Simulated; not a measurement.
Consider the redistribution: `CC(C)[NH][AlH][F]` + `F/C(Br)=C\[SiH3]` → `CC(C)[NH][Al]([F])[F]` + `[SiH3]/C=C/Br`.

Program: an electronic-structure code. Geometries: PBE0-D4/def2-TZVP. ΔE: electronic, gas phase. CCSD(T)/CBS is the MP2 limit (def2-TZVPP, def2-QZVPP) plus CCSD(T) − MP2 in def2-TZVPP, frozen cores. Double bonds are as drawn, so ΔE can hold a change between cis and trans. Functionals use def2-TZVPP. For Br outer-core shells are correlated without core-valence functions, which leaves a few kJ/mol of doubt a bond. Scalar relativity is left out up to krypton. Each species was taken in one conformer, which may not be the lowest.

```
          level  ΔE (kcal/mol)
            PBE          -55.4
         r2SCAN          -59.0
           PBE0          -57.7
CCSD/def2-TZVPP          -62.3
```

What does CCSD(T)/CBS give? (Estimate.)

Computed: -62.9 kcal/mol. The listed levels differ from it by 7.5, 3.9, 5.2, 0.6 kcal/mol.

Largest T1 diagnostic among the species: 0.011.

From PBE to PBE0 (25 % exact exchange), in def2-TZVPP and without D4, ΔE moves by −2.3 kcal/mol.

CCSD(T)/CBS has its own doubt, a few kJ/mol and more with outer-core shells, so smaller differences from it don't rank the levels.

Wall-clock time of a run on species here: PBE0-D4/def2-TZVP vibrational analysis, 2.6 min. It ran on 4 threads (processor not recorded). Development build of the program.
